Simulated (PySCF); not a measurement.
## Radial density of Cm⁸⁴⁺ (curium, charge +84)

UHF, [Ne] 3s2, closed-shell 1S. Calculation: PySCF 2.14, in an uncontracted even-tempered set (16 s from 32 bohr⁻², ratio 2.5; 10 p from 42 bohr⁻², ratio 2.5; 4 d from 150 bohr⁻², ratio 2.7; 4 f from 230 bohr⁻², ratio 2.7); no relativity, point nucleus.

```
r (bohr)  4πr²ρ (e/bohr)
0.000235          0.4234
0.000395           1.162
0.000664           3.121
 0.00112           8.095
 0.00188           19.78
 0.00316           43.77
 0.00532           81.99
 0.00894           117.1
  0.0150           114.8
  0.0253           104.2
  0.0426           143.8
  0.0716           88.32
   0.120           23.70
   0.202           8.250
   0.341          0.1485
```

A non-relativistic calculation at this Z misses sizeable relativistic shifts. Spin-orbit coupling, which splits the p, d and f shells strongly at this Z, is absent.
